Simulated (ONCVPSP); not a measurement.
## Configuration tests for rhodium (ONCV)

| Item | Value |
| --- | --- |
| Element | rhodium (Rh) |
| Generator | ONCVPSP 4.0.1 |
| Type | optimised norm-conserving Vanderbilt (ONCV) |
| Functional | PBE |
| Relativity | scalar-relativistic |
| Frozen core | [Ar] 3d10 |
| Valence charge | 17 |
| Reference configuration | 4s2 4p6 4d8 5s0.75 5p0.25 |
| Partial waves | 4s+5s: rc 1.65 bohr, ncon 5, nbas 9, qcut 5.5 1/bohr, 2 projectors; 4p+5p: rc 1.70 bohr, ncon 5, nbas 9, qcut 9.7 1/bohr, 2 projectors; 4d: rc 1.50 bohr, ncon 3, nbas 7, qcut 5.7 1/bohr, 2 projectors, debl 1.8 Ha |
| Local potential | polynomial inside 1.40 bohr (lpopt 5, dvloc0 0 Ha) |
| Core correction | Teter function, fcfact 4.5, rcfact 1.05 |

Energies are relative to the spin-unpolarised reference configuration 4s2 4p6 4d8 5s0.75 5p0.25; without spin polarisation the order of configurations can differ from experiment. Not all tests gave a result: 1 of 4 tests not solved or not reliable.

```csv
valence configuration,charge,ΔE all-electron (eV),error AE − PS (meV)
4s2 4p6 4d8 5s1 5p0,0,-0.869,+0.1
4s2 4p6 4d8 5s0 5p0,+1,6.592,-1.8
4s2 4p6 4d7 5s2 5p0,0,1.609,-6.0
```

Levels in the configuration 4s2 4p6 4d8 5s1 5p0:

```csv
level,all-electron (eV),pseudo (eV)
4s,-82.495,-82.487
4p,-50.421,-50.418
4d,-5.940,-5.946
5s,-4.300,-4.300
```

Time and hardware: the ONCVPSP run behind this took 5.4 s on one thread (processor not recorded).
